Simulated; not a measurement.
Values are calculated unless marked as measured or tabulated.
Valence configurations of Md I (all share [Rn]). Level of theory: Dirac Kohn-Sham, PBE, spin-unpolarised, spherical densities, finite nucleus; open shells fill j = l - 1/2 first; Fermi nuclear charge, rms radius 5.89 fm (estimated from 0.836 A^(1/3) + 0.57 fm) (a radial shooting solver on a logarithmic mesh with Libxc functionals). Energies are relative to 5f13 7s2; eigenvalues in eV.

| valence | E (eV) | e(5f5/2) | e(5f7/2) | e(6d3/2) | e(7p1/2) | e(7s1/2) |
|---|---|---|---|---|---|---|
| 5f13 7s2 | 0.000 | -6.421 | -4.284 | - | - | -4.094 |
| 5f13 7s1.5 7p0.5 | 1.425 | -7.132 | -4.994 | - | -1.621 | -4.519 |
| 5f13.5 7s1 7p0.5 | 1.677 | -4.655 | -2.573 | - | -1.392 | -4.011 |
| 5f12.5 7s2 7p0.5 | 2.190 | -9.850 | -7.656 | - | -1.860 | -5.040 |
| 5f13 7s1 7p1 | 2.897 | -7.797 | -5.658 | - | -1.917 | -4.903 |
| 5f13 6d1 7s1 | 3.454 | -6.338 | -4.203 | -0.745 | - | -4.200 |
| 5f12 6d1 7s2 | 5.369 | -11.064 | -8.820 | -1.757 | - | -4.842 |
| 5f13 7p2 | 5.960 | -9.031 | -6.889 | - | -2.441 | - |
| 5f13 6d2 | 6.907 | -6.368 | -4.234 | -0.904 | - | - |
| 5f11 6d2 7s2 | 14.120 | -15.495 | -13.146 | -2.699 | - | -5.286 |

NIST lists [Rn] 5f13 7s2 as the ground configuration; this level of theory agrees among the configurations tried. The energies are those of spherical spin-averaged densities, not of single terms.

Timing: 10 timed runs behind this took 0.21 to 0.28 s of wall time each (median 0.23 s), on one thread (processor not recorded).
